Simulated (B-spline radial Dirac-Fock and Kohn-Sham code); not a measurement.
**Form factor and incoherent scattering function of Fr³⁴⁺**

System: francium as Fr³⁴⁺, 1s2 2s2 2p6 3s2 3p6 3d10 4s2 4p6 4d10 4f7.

Calculated with a radial atomic solver, using configuration-average Dirac-Fock orbitals. f₀ is the Fourier transform of the spherical electron density, S the Waller-Hartree incoherent function, and s = sin θ/λ. The electron scattering factor follows from the Mott-Bethe formula f_e = 0.023934 Å⁻¹·(Z − f₀)/s².

```csv
s (Å⁻¹),f₀,S,f_e (Å)
0,53.000,0.000,–
0.09,52.754,0.182,101.191
0.11,52.633,0.271,67.979
0.13,52.488,0.377,48.876
0.16,52.228,0.568,32.509
0.2,51.801,0.880,21.061
0.24,51.286,1.253,14.840
0.3,50.359,1.921,9.744
0.37,49.061,2.842,6.633
0.46,47.100,4.210,4.513
0.56,44.616,5.901,3.235
0.69,41.076,8.245,2.309
0.85,36.548,11.161,1.671
1.04,31.392,14.459,1.231
1.28,25.819,18.222,0.894
1.57,20.870,22.212,0.642
1.93,17.058,26.495,0.449
2.38,14.303,30.917,0.307
2.92,11.883,34.950,0.211
3.59,9.208,38.519,0.144
4.42,6.780,41.645,0.098
5.43,5.244,44.361,0.066
6.68,4.329,46.703,0.044
```

f₀ starts at the number of electrons, 53, and has fallen to half at s ≈ 1.25 Å⁻¹. The sum of ⟨r²⟩ over the electrons is 4.139 bohr². For an ion f_e diverges as s goes to zero, because of the net charge.
